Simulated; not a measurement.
Ti₄C₄⁺: single points at one geometry.

```yaml
crystal:
  periodic: [false, false, false]
  atoms:
    - {symbol: Ti, position_ang: [-1.230231, 1.920794, -0.545343]}
    - {symbol: Ti, position_ang: [-0.625496, -0.521348, -1.058422]}
    - {symbol: Ti, position_ang: [-0.413366, -0.317921, 1.595312]}
    - {symbol: Ti, position_ang: [1.725681, -0.152008, -0.255434]}
    - {symbol: C, position_ang: [-0.786823, -1.813719, 0.516226]}
    - {symbol: C, position_ang: [0.575445, -1.569880, 0.299636]}
    - {symbol: C, position_ang: [0.241519, 1.104866, 0.430138]}
    - {symbol: C, position_ang: [0.513251, 1.349216, -0.982123]}
basis:
  gaussian: {orbitals: def2-TZVP, initial_orbitals: start.molden}
total_charge: 1
magnetization: {spin_polarized: true, initial_magnetization: 1}
hamiltonian: {xc: r2scan, dispersion: d4}
scf: {omitted_lower_state_checks: [starts]}
output: {orbitals: {seedname: orbitals}}
```

The file start.molden holds the orbitals of an earlier run on this structure, at another level or in another basis.

```sh
$ dft run in.yaml --threads 4 --pin off --events-out ev --progress --plain --max-ram 6963MiB
```

Shortened log:

```
Functional definition: r2SCAN
2372 factors; their error is unknown
mean field evaluation 1: about -96594.0135 eV, gradient 6.6e0 eV
mean field evaluation 2: about -96594.2605 eV, gradient 4.4e-1 eV
mean field evaluation 4: about -96594.2667 eV, gradient 2.7e-1 eV
mean field evaluation 8: about -96594.2676 eV, gradient 8.2e-4 eV
mean field evaluation 16: about -96594.2676 eV, gradient 1.3e-5 eV
mean field -96594.26755605 eV, -3549.7738587387 hartree, gradient 2.9e-6 eV, S^2 1.124453; 0 other end points of the search recorded, 0 dependent functions left out
reference -96594.26758650 eV, -3549.7738598576 hartree; 56, 55 occupied and 248, 249 virtual orbitals, 2372 factors
Total energy: -96594.34214292 eV, -3549.7765997555 hartree
Checks for a lower state left out: starts
```

Hardware: 4 threads of Arm Neoverse V1 on a shared host. Wall time 3 min, peak host memory 2 GiB.

As the first input, with `gaussian: {orbitals: def2-TZVP}`, `hamiltonian: {xc: pbe0, dispersion: d4}` (abridged; 5 min):

```
Functional definition: PBE0
mean field evaluation 16: about -96571.2602 eV, gradient 7.3e-3 eV
mean field -96571.26018033 eV, -3548.9283532761 hartree, gradient 8.1e-6 eV, S^2 1.266419
Total energy: -96571.57771801 eV, -3548.9400225705 hartree
Checks for a lower state left out: starts
```

First input, but with `hamiltonian: {xc: pbe, dispersion: d4}` (abridged; 29 s):

```
Functional definition: PBE
mean field evaluation 16: about -96571.8103 eV, gradient 1.9e-5 eV
mean field -96571.81029392 eV, -3548.9485695774 hartree, gradient 6.0e-6 eV, S^2 0.857137
Total energy: -96572.18432892 eV, -3548.9623151101 hartree
Checks for a lower state left out: starts
```

Geometry: PBE0-D4/def2-SVP, that of the neutral singlet.

At r2SCAN-D4/def2-TZVP, PBE0-D4/def2-TZVP, PBE-D4/def2-TZVP the charge 1 doublet is spin-contaminated (final ⟨S²⟩ up to 1.27, 0.75 for a pure state). The structure comes from a short search, and lower isomers may exist.
